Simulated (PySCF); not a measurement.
The PySCF input:
```python
from pyscf import gto, scf, solvent

mol = gto.Mole()
mol.atom = '''
    Si    0.136463   -0.199208    0.284913
    C     1.340403    0.704381   -0.859337
    O    -0.775382   -1.312734   -0.451758
    F    -0.867366    0.930348    0.864239
    H     0.699677   -0.902198    1.415225
    H     2.002188    0.010126   -1.368394
    H     1.961624    1.400694   -0.304533
    H     0.815116    1.277309   -1.621003
    H    -1.422145   -1.094562   -1.118145
'''
mol.basis = '6-31g'
mol.charge = 0
mol.spin = 0
mol.verbose = 4
mol.build()

mf = scf.RHF(mol)
mf = mf.PCM()
mf.with_solvent.method = 'IEF-PCM'
mf.with_solvent.eps = 4.7113
mf.kernel()
```

Q: What number of basis functions does PySCF with HF/6-31G, IEF-PCM(chloroform) give?

A: 50

Q: Estimate the HOMO-LUMO gap that HF/6-31G, IEF-PCM(chloroform) returns for this input.

A: 17.15 eV

Q: Predict the dipole moment from HF/6-31G, IEF-PCM(chloroform).

A: 2.91 D

Q: Give the total energy at the level HF/6-31G, IEF-PCM(chloroform).

A: -503.9916 Eh

Q: What is the computed nuclear repulsion energy (HF/6-31G, IEF-PCM(chloroform))?

A: 182.7179 Eh

Q: What Mulliken (on the basis functions themselves) charges in atom order does HF/6-31G, IEF-PCM(chloroform) give?

A: Si1 1.65, C2 -0.93, O3 -1.00, F4 -0.62, H5 -0.21, H6 0.21, H7 0.21, H8 0.21, H9 0.48
